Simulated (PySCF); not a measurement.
**Fine-structure interval of Lr⁴⁺ by level of theory**

Lr⁴⁺ [Rn] 5f13 [5f5/2^6 5f7/2^7, M_J = 7/2] → Lr⁴⁺ [Rn] 5f13 [5f5/2^5 5f7/2^8, M_J = 5/2], as a difference of total energies. Computed with PySCF 2.14 in dyall-v3z (33s29p20d13f2g, 329 functions), with the two-component X2C-1e Hamiltonian. Correlated levels: [Kr] 4d10 4f14 frozen; the 214 highest virtual spinors dropped. "Screened" scales the spin-orbit matrix elements by Boettger's factors to mimic the two-electron term; Breit and QED terms are absent.

```json
{"method": "GHF (screened spin-orbit)", "fine-structure interval (cm⁻¹)": "22461"}
{"method": "GMP2 (screened spin-orbit)", "fine-structure interval (cm⁻¹)": "22789"}
{"method": "GHF (bare spin-orbit)", "fine-structure interval (cm⁻¹)": "31246"}
```
